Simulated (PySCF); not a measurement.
A PySCF script (with the pyscf-properties extension) for the NMR shieldings of SMILES [Si@@H](C(C)C)(C)[AsH2], C4H13AsSi, on a GFN2-xTB geometry:

```python
import basis_set_exchange as bse
import numpy as np
from pyscf import gto, dft
from pyscf.prop import nmr

atoms = """
C    -1.475427    1.697953   -0.085153
C    -0.953183    0.327248   -0.495406
C    -1.602874   -0.752563    0.361511
Si    0.958102    0.285272   -0.311993
C     1.650241   -1.347781   -1.019157
As    1.449031    0.581844    1.960953
H    -1.060725    2.476084   -0.722136
H    -1.194725    1.914480    0.948624
H    -2.561734    1.741032   -0.154432
H    -1.232363    0.153601   -1.538388
H    -1.299770   -1.745186    0.034566
H    -1.311406   -0.626383    1.408392
H    -2.689662   -0.694187    0.306368
H     1.502670    1.389992   -1.136492
H     2.736142   -1.329848   -0.999978
H     1.340128   -1.518837   -2.044991
H     1.327814   -2.199794   -0.426300
H     2.922527    0.555403    1.701276
H     1.485411   -0.899080    2.205275
"""
names = dict.fromkeys(["C", "Si", "As", "H"], "pcSseg-1")
basis = {el: gto.basis.parse(bse.get_basis(n, elements=[el], fmt="nwchem")) for el, n in names.items()}
mol = gto.M(atom=atoms, basis=basis, charge=0, verbose=0)
mf = dft.RKS(mol, xc="PBE0")
mf.grids.level = 2
mf.grids.alignment = dft.numint.BLKSIZE   # the property module wants whole blocks of grid points
mf.conv_tol = 1e-9
mf.kernel()

calc = nmr.RKS(mf)   # GIAO
C = mf.mo_coeff
Co = C[:, mf.mo_occ > 0]
resp = mf.gen_response(singlet=True, hermi=2)
def vind(x):   # induced exchange potential for any number of trial vectors
    d = np.einsum("pi,xij,qj->xpq", C, 2 * x.reshape(-1, C.shape[1], Co.shape[1]), Co, optimize=True)
    return np.einsum("xpq,pi,qj->xij", resp(d - d.transpose(0, 2, 1)), C, Co, optimize=True).ravel()
mo1, _ = nmr.rhf.solve_mo1(calc, with_cphf=vind)
sigma = calc.kernel(mo1)
for i, s in enumerate(sigma):   # ppm
    print("%2d %-2s %9.2f" % (i, mol.atom_pure_symbol(i), np.trace(s) / 3))
```

**Question.** What are the results?

**Answer.** 
```
 0 C     164.99
 1 C     168.54
 2 C     166.45
 3 Si    351.70
 4 C     185.04
 5 As   1993.50
 6 H      30.48
 7 H      30.50
 8 H      30.55
 9 H      30.65
10 H      30.51
11 H      31.06
12 H      30.56
13 H      27.05
14 H      31.30
15 H      31.37
16 H      31.40
17 H      30.30
18 H      30.29
```

These numbers come from an equivalent density-fitted implementation of the same equations, which agrees with the script to about 0.01 ppm for H and up to a few tenths of a ppm for heavy atoms, so last digits may differ.

Relativistic effects, spin–orbit coupling among them, are left out; they matter for As and for the light atoms bonded to it.

Size and cost of the density-fitted run: 198 basis functions, 82 s wall time on 1 thread of an Arm Neoverse N1, shared host; peak memory 0.92 GiB.
